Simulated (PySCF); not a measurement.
A species of formula C8H18N2Si has this rotational fingerprint, computed with PySCF, PBE0-D3(BJ)/def2-SVP geometry optimisation, gas phase:

- Rotational constants: A = 961.9, B = 792.6, C = 770.6 MHz
- Dipole components: |μa| = 0.05 D, |μb| = 0.08 D, |μc| = 0.24 D
- Inertial defect: -507.24 u·Å²
- κ: -0.77

**Question.** Which structure is it? (One computed conformer of each.)
A. `C=C[Si](C=C)(N(C)C)N(C)C` (Si(vinyl)2(NMe2)2)
B. `C=C[Si](C=C)(NCC)NCC` (Si(vinyl)2(NHEt)2)

**Answer.** A. It is C=C[Si](C=C)(N(C)C)N(C)C. The candidates at the same level (rigid rotor, commonest isotopes):

```json
{"SMILES": "C=C[Si](C=C)(N(C)C)N(C)C", "A (MHz)": "961.9", "B (MHz)": "792.6", "C (MHz)": "770.6", "μa (D)": "0.05", "μb (D)": "0.08", "μc (D)": "0.24", "Δ (u·Å²)": "-507.24", "point group": "near C2", "rotor": "–"}
{"SMILES": "C=C[Si](C=C)(NCC)NCC", "A (MHz)": "1172", "B (MHz)": "653.2", "C (MHz)": "521.6", "μa (D)": "0.00", "μb (D)": "0.00", "μc (D)": "0.44", "Δ (u·Å²)": "-236.13", "point group": "C2", "rotor": "asymmetric top"}
```

`C=C[Si](C=C)(NCC)NCC` has C 32 % too low. No structure here is proved a minimum.

Timing: of two timed runs behind this (PBE0-D3(BJ)/def2-SVP geometry optimisation; inputs of 29 atoms), the shorter took 3.5 min of wall time and the longer 8.4 min, on 2 threads of AMD EPYC 9B14 or Intel Xeon at 2.6 GHz. The hosts were shared with other jobs.
